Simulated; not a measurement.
Reactions of CH6BFO2Si, SMILES `FCOBO[SiH3]`.

Gas-phase electronic energies from the program, PBE0-D4/def2-TZVP geometries. CBS: MP2 limit from def2 TZ/QZ plus the TZ coupled-cluster correction, frozen cores. This one scheme is used for every species, atoms too. Functionals use def2-TZVPP. No spin–orbit coupling; open shells (•) take unrestricted orbitals. Spin–orbit coupling would lower the free atoms: a little for B, C, F, O, Si. One conformer a species, not always the lowest.

| reaction | B2PLYP (eV) | CCSD/CBS(def2) (eV) |
| --- | --- | --- |
| `FCOBO[SiH3]` + HCl → `[SiH3]OBCl` + `OCF` | 0.37 | 0.38 |
| `FCOBO[SiH3]` + CH₃NH₂ → `CNBOCF` + silanol | 0.16 | 0.18 |
| `FCOBO[SiH3]` → B• + C• + F• + 6 H• + 2 O• + Si• | 47.87 | 47.64 |
| `FCOBO[SiH3]` + NH₃ → `NBO[SiH3]` + `OCF` | 0.11 | 0.14 |
| `FCOBO[SiH3]` + H₂O → `OBOCF` + silanol | -0.02 | 0.05 |
| `FCOBO[SiH3]` + CH₃SH → `CSBO[SiH3]` + `OCF` | 0.60 | 0.60 |
| `FCOBO[SiH3]` + SiH₄ → `FCOB[SiH3]` + silanol | 1.81 | 1.76 |
| `FCOBO[SiH3]` + `OC(F)F` → `FC(F)O[SiH3]` + `OBOCF` | 0.06 | 0.07 |
| `FCOBO[SiH3]` → `COB(F)O[SiH3]` | -1.97 | -2.01 |
| `FCOBO[SiH3]` + H–F → `FBO[SiH3]` + `OCF` | -0.27 | -0.19 |

Question: Give the CCSD(T)/CBS values in the same order. (An estimate is asked.)

Answer: the program gave: 0.36, 0.15, 48.30, 0.14, 0.05, 0.56, 1.74, 0.07, -1.99, -0.17 eV.

Largest T1 diagnostic: 0.014, for `FCOB[SiH3]`.

Wall-clock times of runs on species here (2 to 13 atoms): PBE0-D4/def2-TZVPP single point (20 runs), 0.15 to 4.9 s each; PBE0-D4/def2-TZVP vibrational analysis (19 runs), 0.8 s to 3.5 min each. They ran on 2 to 4 threads of various AMD EPYC, Arm Neoverse and Intel Xeon processors (where recorded). Some hosts were shared, and the program was a development build.
